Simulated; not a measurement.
Rg, 111 electrons, occupied as [Rn] 5f12 6d10 7s1 7p2 (a chosen configuration; the ground configuration is not known). Method: Dirac Kohn-Sham, LDA (Slater exchange, Perdew-Wang correlation), spin-unpolarised, spherical densities, point nucleus; open shells are shared between the two j in proportion to 2j + 1; computed with a radial shooting solver on a logarithmic mesh with Libxc functionals.

Unscreened Slater integrals over Kohn-Sham orbitals (cm^-1). Large and small components are both included.

| integral | value |
|---|---|
| F0(7p3/2,7p3/2) | 48493 |
| F2(7p3/2,7p3/2) | 25524 |
| F0(7p3/2,7p1/2) | 55502 |
| G2(7p3/2,7p1/2) | 24279 |
| F0(7p3/2,6d5/2) | 61157 |
| F2(7p3/2,6d5/2) | 18139 |
| G1(7p3/2,6d5/2) | 7843.2 |
| G3(7p3/2,6d5/2) | 6121.1 |
| F0(7p3/2,7s1/2) | 58748 |
| G1(7p3/2,7s1/2) | 22842 |
| F0(7p1/2,7p1/2) | 68016 |
| F0(7p1/2,6d5/2) | 81339 |
| G3(7p1/2,6d5/2) | 17753 |
| F0(7p1/2,7s1/2) | 75053 |
| G1(7p1/2,7s1/2) | 48599 |
| F0(6d5/2,6d5/2) | 116870 |
| F2(6d5/2,6d5/2) | 61853 |
| F4(6d5/2,6d5/2) | 41415 |
| F0(6d5/2,7s1/2) | 95980 |
| G2(6d5/2,7s1/2) | 34421 |
| F0(7s1/2,7s1/2) | 85289 |

Cost: the run behind this took 0.32 s of wall time on one thread (processor not recorded).
